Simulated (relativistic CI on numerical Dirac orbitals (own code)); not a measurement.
# Energy levels of Cn⁴⁸⁺

Method of calculation: Dirac-Coulomb-Breit CI, separate exchange-only KLI orbitals for each configuration, model QED (radiative potential, 1s self-energy scaled to tabulated hydrogen-like ionisation energies up to Z = 110 and extrapolated), unscaled Slater integrals (own radial code, finite nucleus).

Configurations in the expansion (outside the closed core [Kr] 4d10): 4f14 5s2 5p2, 4f14 5s2 5p 5d, 4f14 5s 5p3, 4f14 5s2 5d2, 4f14 5p4, 4f14 5s2 5p 5f, 4f14 5s 5p2 5d, 4f14 5s2 5p 5g, 4f14 5s2 5f2, 4f14 5s 5p2 5f, 4f14 5p2 5d2, 4f12 5s2 5p4, 4f14 5s2 5d 5f, 4f14 5s 5p2 5g, 4f14 5s2 5p 6s, 4f14 5s 5p 5d2. Levels of other configurations are missing.

The lowest level is 4f14 5s2 5p2 3P_0, with 68 % of that term; Hund's rules for 4f14 5s2 5p2 give 3P with J = 0, in agreement.

```
No.   Configuration  Term  J   E (eV)    %  Landé g        jj configuration (%)
  1    4f14 5s2 5p2    3P  0    0.000   68                        5p1/2^2 (100)
  2    4f14 5s2 5p2    3P  1  266.312  100    1.496           5p1/2 5p3/2 (100)
  3    4f14 5s2 5p2    1D  2  269.879   66    1.165           5p1/2 5p3/2 (100)
  4     4f14 5s 5p3   3P°  2  378.850   48    1.515               5s 5p3/2 (99)
  5     4f14 5s 5p3   3D°  1  392.158   30    1.125               5s 5p3/2 (97)
  6  4f14 5s2 5p 5d   3F°  2  436.322   75    0.758           5p1/2 5d3/2 (100)
  7  4f14 5s2 5p 5d   3D°  1  451.840   50    0.839            5p1/2 5d3/2 (97)
  8  4f14 5s2 5p 5d   3P°  2  490.367   47    1.288            5p1/2 5d5/2 (99)
  9  4f14 5s2 5p 5d   3F°  3  491.019   48    1.109            5p1/2 5d5/2 (99)
 10    4f14 5s2 5p2    3P  2  539.183   65    1.324                5p3/2^2 (99)
 11    4f14 5s2 5p2    1S  0  547.497   67                         5p3/2^2 (99)
 12  4f14 5s 5p2 5d    3D  1  549.991   47    0.470      5s 5p1/2^2 5d3/2 (100)
 13  4f14 5s 5p2 5d    3D  2  553.401   30    1.120       5s 5p1/2^2 5d3/2 (99)
 14  4f14 5s 5p2 5d    3D  3  601.750   37    1.339       5s 5p1/2^2 5d5/2 (99)
 15  4f14 5s 5p2 5d    3F  2  608.471   26    1.040       5s 5p1/2^2 5d5/2 (98)
 16     4f14 5s 5p3   3D°  2  640.041   50    1.556       5s 5p1/2 5p3/2^2 (99)
 17     4f14 5s 5p3   3D°  3  649.164   98    1.325       5s 5p1/2 5p3/2^2 (98)
 18     4f14 5s 5p3   3P°  0  653.364   97                5s 5p1/2 5p3/2^2 (97)
 19     4f14 5s 5p3   3P°  1  661.876   47    1.312       5s 5p1/2 5p3/2^2 (98)
 20     4f14 5s 5p3   1D°  2  662.716   73    1.092       5s 5p1/2 5p3/2^2 (96)
 21     4f14 5s 5p3   3S°  1  663.313   40    1.339       5s 5p1/2 5p3/2^2 (99)
 22  4f14 5s2 5p 5f    3G  3  695.951   73    0.820            5p1/2 5f5/2 (99)
 23  4f14 5s2 5p 5f    3F  2  701.906   45    0.882            5p1/2 5f5/2 (99)
 24  4f14 5s2 5p 5f    3G  4  712.800   43    1.081            5p1/2 5f7/2 (99)
 25  4f14 5s2 5p 5f    3D  3  712.814   53    1.200            5p1/2 5f7/2 (99)
 26  4f14 5s2 5p 5d   3D°  2  716.159   50    1.050            5p3/2 5d3/2 (95)
 27  4f14 5s2 5p 5d   3P°  0  717.992   97                     5p3/2 5d3/2 (97)
 28  4f14 5s2 5p 5d   3F°  3  718.356   50    1.082            5p3/2 5d3/2 (98)
 29  4f14 5s2 5p 5d   3P°  1  718.433   56    1.098            5p3/2 5d3/2 (98)
 30  4f14 5s2 5p 5d   3F°  4  752.989  100    1.245           5p3/2 5d5/2 (100)
 31  4f14 5s2 5p 5d   3P°  2  758.679   44    1.230            5p3/2 5d5/2 (98)
 32  4f14 5s2 5p 5d   3D°  3  769.593   64    1.212            5p3/2 5d5/2 (97)
 33  4f14 5s2 5p 5d   1P°  1  772.183   63    1.070            5p3/2 5d5/2 (98)
 34        4f14 5p4    3P  2  774.208   62    1.316                5p3/2^2 (92)
 35        4f14 5p4    1S  0  781.791   60                         5p3/2^2 (91)
 36  4f14 5s 5p2 5d    5D  0  806.909   82            5s 5p1/2 5p3/2 5d3/2 (97)
 37  4f14 5s 5p2 5d    5D  1  807.511   50    1.124   5s 5p1/2 5p3/2 5d3/2 (99)
 38  4f14 5s 5p2 5d    5F  2  807.704   44    1.073   5s 5p1/2 5p3/2 5d3/2 (97)
 39  4f14 5s 5p2 5f   3F°  2  810.314   45    0.648       5s 5p1/2^2 5f5/2 (99)
 40  4f14 5s 5p2 5d    5F  3  810.754   42    1.125   5s 5p1/2 5p3/2 5d3/2 (98)
 41  4f14 5s 5p2 5f   3F°  3  811.700   30    1.064       5s 5p1/2^2 5f5/2 (96)
 42  4f14 5s 5p2 5d    3G  4  818.746   32    1.157   5s 5p1/2 5p3/2 5d3/2 (96)
 43  4f14 5s 5p2 5f   3F°  4  824.254   39    1.253       5s 5p1/2^2 5f7/2 (99)
 44  4f14 5s 5p2 5d    3F  2  824.898   63    0.945   5s 5p1/2 5p3/2 5d3/2 (96)
 45  4f14 5s2 5p 6s   3P°  0  825.979  100                       5p1/2 6s (100)
 46  4f14 5s 5p2 5d    3D  3  826.679   29    1.197   5s 5p1/2 5p3/2 5d3/2 (97)
 47  4f14 5s2 5p 6s   3P°  1  826.932   67    1.329              5p1/2 6s (100)
 48  4f14 5s 5p2 5d    3P  1  827.694   20    1.305   5s 5p1/2 5p3/2 5d3/2 (98)
 49  4f14 5s 5p2 5d    3D  2  828.504   32    1.352   5s 5p1/2 5p3/2 5d3/2 (96)
 50  4f14 5s 5p2 5f   3G°  3  828.904   26    1.011       5s 5p1/2^2 5f7/2 (96)
 51  4f14 5s 5p2 5d    3D  1  830.176   38    1.178   5s 5p1/2 5p3/2 5d3/2 (98)
 52  4f14 5s 5p2 5d    3G  3  830.343   35    1.028   5s 5p1/2 5p3/2 5d3/2 (97)
 53  4f14 5s 5p2 5d    3D  1  840.362   42    0.982   5s 5p1/2 5p3/2 5d3/2 (96)
 54  4f14 5s 5p2 5d    3F  2  843.101   32    0.996   5s 5p1/2 5p3/2 5d3/2 (94)
 55  4f14 5s 5p2 5d    3P  0  843.653   74            5s 5p1/2 5p3/2 5d3/2 (91)
 56  4f14 5s 5p2 5d    5D  4  850.432   46    1.386  5s 5p1/2 5p3/2 5d5/2 (100)
 57  4f14 5s 5p2 5d    3G  5  860.324   63    1.268   5s 5p1/2 5p3/2 5d5/2 (99)
 58  4f14 5s 5p2 5d    3P  2  860.622   35    1.373   5s 5p1/2 5p3/2 5d5/2 (98)
 59  4f14 5s 5p2 5d    3F  3  866.227   43    1.267   5s 5p1/2 5p3/2 5d5/2 (97)
 60  4f14 5s 5p2 5d    3D  3  870.243   59    1.289   5s 5p1/2 5p3/2 5d5/2 (98)
 61  4f14 5s 5p2 5d    3P  1  870.659   36    1.145   5s 5p1/2 5p3/2 5d5/2 (95)
 62  4f14 5s 5p2 5d    1G  4  871.719   44    1.141   5s 5p1/2 5p3/2 5d5/2 (96)
 63  4f14 5s 5p2 5d    1D  2  872.627   34    1.113   5s 5p1/2 5p3/2 5d5/2 (95)
 64  4f14 5s 5p2 5d    3D  3  875.622   44    1.262   5s 5p1/2 5p3/2 5d5/2 (98)
 65  4f14 5s 5p2 5d    3F  4  878.383   63    1.199   5s 5p1/2 5p3/2 5d5/2 (96)
 66  4f14 5s 5p2 5d    3D  1  878.831   40    0.916   5s 5p1/2 5p3/2 5d5/2 (98)
 67  4f14 5s 5p2 5d    3P  0  884.942   52            5s 5p1/2 5p3/2 5d5/2 (94)
 68  4f14 5s 5p2 5d    3S  1  885.142   30    1.358   5s 5p1/2 5p3/2 5d5/2 (98)
 69  4f14 5s 5p2 5d    3D  2  886.260   44    1.166   5s 5p1/2 5p3/2 5d5/2 (97)
 70  4f14 5s 5p2 5d    1F  3  886.897   46    1.069   5s 5p1/2 5p3/2 5d5/2 (96)
```

Energies count from the lowest computed level; ° marks odd parity. Filled j subshells are mostly left out of the jj labels.

The mean weight of the leading LS term, summed over parents, in these 70 levels is 52 %, and that of the leading jj configuration (from the same eigenvectors) 97 %, so jj coupling describes them better and the LS labels are nominal.

At this charge energies of transitions that change n are usually good to better than 1 %, and those within a shell (Δn = 0) to a few per cent.

LS names give the leading component of a level, which can be under half, so a name can repeat, a term be missing and a line seem to break the LS rules.

Run time: the calculation behind this needed 1.5 s on one thread (processor not recorded).
